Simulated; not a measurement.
Results of a calculation; reference values are marked as such.
These are the eigenvalues of the occupied orbitals of an atom or ion with whole-number occupations (hartree). Level of theory: scalar-relativistic Kohn-Sham, PBE, spin-polarised, spherical densities, finite nucleus; Fermi nuclear charge, rms radius of each element as measured or else 0.836 A^(1/3) + 0.57 fm (a radial shooting solver on a logarithmic mesh with Libxc functionals).

1s up: -5794.476
1s down: -5794.475
2s up: -1139.579
2s down: -1139.579
2p up: -898.2433
2p down: -898.2431
3s up: -299.4487
3s down: -299.4486
3p up: -234.2266
3p down: -234.2264
3d up: -188.1447
3d down: -188.1446
4s up: -82.40931
4s down: -82.40905
4p up: -61.22328
4p down: -61.22300
4d up: -43.65748
4d down: -43.65719
4f up: -26.36021
4f down: -26.35995
5s up: -20.35575
5s down: -20.35525
5p up: -13.47881
5p down: -13.47840
5d up: -7.34357
5d down: -7.34299
6s up: -3.95007
6s down: -3.94738
6p up: -2.32114
6p down: -2.31645
5f up: -1.75555
5f down: -1.75384
7p up: -0.76007

Which element is it, and in what charge state? The configuration may be excited. Open shells, if any, are filled with parallel spins first.

Answer. Z = 104, rutherfordium, charge +3: Rf3+ in [Rn] 5f14 7p1. The list shows which subshells hold electrons but not how many an open one holds; the 1s level, -5794.5 hartree, gives Z - s = 107.7 by -(Z - s)^2/2, which with screening and relativity narrows Z to a few neighbours, and the depths of the outer levels then fix element, charge and occupations together.

Timing: the calculation behind this took 0.2 s of wall time on one thread (processor not recorded).
